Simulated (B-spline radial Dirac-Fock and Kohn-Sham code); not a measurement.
Ionisation energies of americium ions, computed and tabulated

Method: Dirac-Fock (average of configuration) total-energy differences with a finite nucleus, the Breit interaction including its frequency dependence, and self-energy and vacuum-polarisation corrections. Computed with an atomic code on a B-spline grid. Each value is the difference of the configuration-average energies of two neighbouring ions in their tabulated ground configurations. The model has no electron correlation. NIST's values refer to the lowest levels; many for high charge states are themselves semi-empirical or theoretical. Where a p, d or f shell is open in either ion the computed value averages over both j values and all terms, while the table refers to the lowest levels; that difference holds spin-orbit splitting (largest in heavy or highly charged ions), term energies where several electrons share open shells, and correlation, and it can reach 10 % or more.

| ion | configuration | computed (eV) | NIST (eV) | kind | NIST − computed (eV) |
| --- | --- | --- | --- | --- | --- |
| Am⁷⁰⁺ | [Ar] 3d7 | 8678.2 | 8590 ± 60 | theoretical | -88.17 |
| Am⁷¹⁺ | [Ar] 3d6 | 8862.9 | 8770 ± 60 | theoretical | -92.93 |
| Am⁷²⁺ | [Ar] 3d5 | 9049.3 | 8950 ± 70 | theoretical | -99.29 |
| Am⁷³⁺ | [Ar] 3d4 | 9237.3 | 9380 ± 90 | theoretical | +142.74 |
| Am⁷⁴⁺ | [Ar] 3d3 | 9426.8 | 9560 ± 90 | theoretical | +133.17 |
| Am⁷⁵⁺ | [Ar] 3d2 | 9618.0 | 9770 ± 100 | theoretical | +151.99 |
| Am⁷⁶⁺ | [Ar] 3d1 | 9810.8 | 9960 ± 110 | theoretical | +149.20 |
| Am⁷⁷⁺ | [Ne] 3s2 3p6 | 10890.3 | 10490 ± 120 | theoretical | -400.30 |
| Am⁷⁸⁺ | [Ne] 3s2 3p5 | 11064.1 | 10650 ± 120 | theoretical | -414.14 |
| Am⁷⁹⁺ | [Ne] 3s2 3p4 | 11239.0 | 10830 ± 140 | theoretical | -409.03 |
| Am⁸⁰⁺ | [Ne] 3s2 3p3 | 11414.9 | 11000 ± 150 | theoretical | -414.94 |
| Am⁸¹⁺ | [Ne] 3s2 3p2 | 11591.9 | 12400 ± 160 | theoretical | +808.11 |
| Am⁸²⁺ | [Ne] 3s2 3p1 | 11769.9 | 12600 ± 170 | theoretical | +830.12 |
| Am⁸³⁺ | [Ne] 3s2 | 13002.3 | 13000 ± 190 | theoretical | -2.31 |
| Am⁸⁴⁺ | [Ne] 3s1 | 13190.3 | 13190 ± 200 | theoretical | -0.27 |
| Am⁸⁵⁺ | [He] 2s2 2p6 | 28636.9 | 27110 ± 220 | theoretical | -1526.87 |
| Am⁸⁶⁺ | [He] 2s2 2p5 | 29119.5 | 27550 ± 240 | theoretical | -1569.53 |
| Am⁸⁷⁺ | [He] 2s2 2p4 | 29606.1 | 28040 ± 250 | theoretical | -1566.05 |
| Am⁸⁸⁺ | [He] 2s2 2p3 | 30096.5 | 28500 ± 300 | theoretical | -1596.46 |
| Am⁸⁹⁺ | [He] 2s2 2p2 | 30590.8 | 33700 ± 300 | theoretical | +3109.25 |
| Am⁹⁰⁺ | [He] 2s2 2p1 | 31088.9 | 34300 ± 300 | theoretical | +3211.06 |
| Am⁹³⁺ | 1s2 | 139760.7 | 139769.5 ± 0.7 | theoretical | +8.77 |
| Am⁹⁴⁺ | 1s1 | 142152.0 | 142153.5 ± 0.9 | theoretical | +1.49 |
